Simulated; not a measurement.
Start from `C[O][Al]([SH])[Br]` and change one atom or group to get `C[O][Al]([F])[Br]`.

PBE0-D4/def2-TZVP geometries, multiplicity 1. Each molecule was computed in one conformer, which needn't be the lowest.

Scalar relativity is left out up to krypton. Spin–orbit coupling is left out; it splits and shifts lone-pair levels of the heavy atoms by tenths of an eV.

```
                                          property  `C[O][Al]([SH])[Br]`
               HOMO energy (B3LYP/def2-TZVPP) / eV                 -7.61
             HOMO energy (ωB97M-V/def2-TZVPP) / eV                -10.08
             HOMO–LUMO gap (B3LYP/def2-TZVPP) / eV                  6.64
size of the dipole moment (ωB97M-V/def2-TZVPP) / D                  1.85
             LUMO energy (ωB97M-V/def2-TZVPP) / eV                  0.94
  size of the dipole moment (B3LYP/def2-TZVPP) / D                  1.83
```

(1) Give the same properties after the change, and the shifts. (Estimate.)

## Answers

(1) Computed: 
```tsv
property	`C[O][Al]([F])[Br]`	shift
HOMO energy (B3LYP/def2-TZVPP) / eV	-8.42	-0.81
HOMO energy (ωB97M-V/def2-TZVPP) / eV	-11.02	-0.94
HOMO–LUMO gap (B3LYP/def2-TZVPP) / eV	7.12	0.48
size of the dipole moment (ωB97M-V/def2-TZVPP) / D	2.01	0.16
LUMO energy (ωB97M-V/def2-TZVPP) / eV	0.67	-0.27
size of the dipole moment (B3LYP/def2-TZVPP) / D	2.04	0.21
```

With PBE0 the HOMO falls by 0.78 eV and the LUMO falls by 0.28 eV, so the gap widens by about 0.50 eV. PBE moves the HOMO by -0.52 eV and ωB97M-V by -0.94 eV. The zero-point energy changes by -18.4 kJ/mol with -3 modes. Dipoles are sizes alone; their direction can turn.

B3LYP here is the variant with VWN-RPA as its local correlation; programs differ in this.

Positive LUMOs are unbound, so they and the gaps depend on the basis.

Wall times of runs on species here (8 to 9 atoms): PBE0-D4/def2-TZVPP single point (2 runs), 3.1 to 3.2 s each; B97M-V/def2-TZVPP single point (2 runs), 10 to 11 s each; wB97M-V/def2-TZVPP single point (2 runs), 12 s each; PBE0-D4/def2-TZVP relaxation (2 runs), 31 to 45 s each; PBE0-D4/def2-TZVP vibrational analysis (2 runs), 2.2 to 2.3 min each. They ran on 4 threads (processor not recorded). The program was a development build.
